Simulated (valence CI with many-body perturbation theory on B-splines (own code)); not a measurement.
## U¹⁰⁺: magnetic and hyperfine properties of the levels

Level of theory: relativistic CI+MBPT: four valence electrons over a frozen Dirac-Fock core [Xe] 4f14 5d10, radial functions for each j: 7 s, 7 p, 7 d, 7 f, 4 g, 2 h, with the one-electron correlation potential Σ1, the two-electron term Σ2, the three-electron term Σ3, Breit, model QED; selected CI, second order for the rest, scaled by the run's own slope (own B-spline code, finite nucleus).

No measured spectrum was set against this ion. As an estimate, levels hold to about 250 cm⁻¹ or 0.2 % of their energy and the worst to 1 %, as in measured heavy ions of charge 2 to 7; those with d or f electrons hold less well. Among the levels kept, up to 380 cm⁻¹ of a level comes from second order outside the variational space, and about a tenth of that is noise between levels of different J, which matters for small intervals. Excitations out of the core, of the other parity, are not computed and may begin above about 70.7 eV (a cautious bound); beyond it only levels of the ground parity were kept, without lifetimes.

A/g_I is the dipole constant over the nuclear g factor μ/I (μ in nuclear magnetons, uniformly magnetised nucleus), B/Q the quadrupole constant per barn. Both hold the static response of the core; the bare values leave it out. Large factors of s and p1/2 electrons are usually good to 5 to 10 %; those of open d and f shells near neutrality can be off by tens of per cent, and small factors of p3/2, d and f electrons come from cancelling terms and can be off by a factor of two or in sign, in half-filled shells by more. B is blank for J = 1/2, where it vanishes, and for nearly pure S terms. Energies count from the lowest level. Levels with J = 0 are left out.

Levels are named by their leading jj configuration (3d3/2^4 stands for four electrons in 3d with j = 3/2), which in mixed levels can hold well under half, so a name can repeat and another be missing. Letters in brackets count levels of one name in rising energy.

```tsv
Level	E (cm⁻¹)	g	A/g_I (MHz)	A/g_I bare	B/Q (MHz/b)	B/Q bare
(6s^2 6p1/2 6p3/2) J=1	99302	1.500	-14900	-14600	6510	5800
(6s^2 6p1/2 6p3/2) J=2	105880	1.180	23500	21700	10100	9010
(5f5/2 6s^2 6p1/2) J=3	142990	0.830	14200	13500	817	349
(5f5/2 6s^2 6p1/2) J=2	152860	0.874	-11300	-10300	-905	-1100
(5f7/2 6s^2 6p1/2) J=3	155690	1.183	-9470	-8500	4.70	-529
(5f7/2 6s^2 6p1/2) J=4	158380	1.094	10500	10100	-774	-1290
(6s^2 6p3/2^2) J=2	212940	1.295	5070	4300	2720	2440
(5f5/2 6s^2 6p3/2) J=3	249200	0.966	1850	1720	-1270	-1340
(5f5/2 6s^2 6p3/2) J=4	255200	1.141	1820	1850	6770	5720
(5f5/2 6s^2 6p3/2) J=2	256910	0.948	824	922	-6680	-6000
(5f5/2 6s^2 6p3/2) J=1	261690	0.498	-2610	-1690	1750	1460
(5f7/2 6s^2 6p3/2) J=5	261930	1.200	1830	1780	14800	12600
(5f7/2 6s^2 6p3/2) J=3	262050	1.185	463	731	-7470	-6940
(5f7/2 6s^2 6p3/2) J=4	266880	1.063	1800	1700	6050	5020
(6s 6p1/2^2 6p3/2) J=2	267420	1.618	72200	66600	9960	8840
(5f7/2 6s^2 6p3/2) J=2	276530	1.033	-1410	-698	5030	4200
(6s 6p1/2^2 6p3/2) J=1	292160	1.013	-59000	-55500	9880	8880
(5f5/2^2 6s^2) J=4	300560	0.815	653	727	1720	1180
(5f5/2^2 6s^2) J=2	307200	0.696	742	520	-608	-416
(5f5/2 5f7/2 6s^2) J=5	307440	1.033	543	782	1880	1180
(5f5/2 6s 6p1/2^2) J=2	308440	0.602	-40800	-37700	-698	-958
(5f5/2 6s 6p1/2^2) J=3	312230	1.105	32600	30600	-713	-1040
(5f5/2 5f7/2 6s^2) J=3	312390	1.083	521	782	-524	-408
(5f5/2 5f7/2 6s^2) J=4	313240	1.129	523	932	220	85.3
(5f7/2^2 6s^2) J=6	313810	1.160	483	850	2250	1340
(5f7/2^2 6s^2) J=4	322050	1.104	570	767	206	162
(5f7/2 6s 6p1/2^2) J=4	322190	1.292	32600	30600	-1960	-2390
(5f5/2 5f7/2 6s^2) J=2	325130	1.174	446	865	-786	-560
(5f5/2 5f7/2 6s^2) J=1	328540	1.500	398	754	624	393
(5f5/2 5f7/2 6s^2) J=6	328950	1.005	572	709	3990	2580
(5f7/2 6s 6p1/2^2) J=3	333070	0.989	-19900	-18200	-2300	-2590
(5f7/2^2 6s^2) J=2	334790	1.295	419	981	-1190	-723
(6s^2 6p1/2 6d3/2) J=2	349580	0.777	19300	18000	1070	528
(6s 6p1/2 6p3/2^2) J=2 [a]	355110	1.508	40000	36800	4540	4010
(6s 6p1/2 6p3/2^2) J=3	367570	1.250	42000	39100	-2420	-2420
(6s^2 6p1/2 6d3/2) J=1	370460	0.875	-23100	-21900	-74.2	-241
```

Time and hardware: the run behind this took 9.4 min of wall time on one thread of Intel Xeon at 2.3 GHz. The host was shared with other jobs.
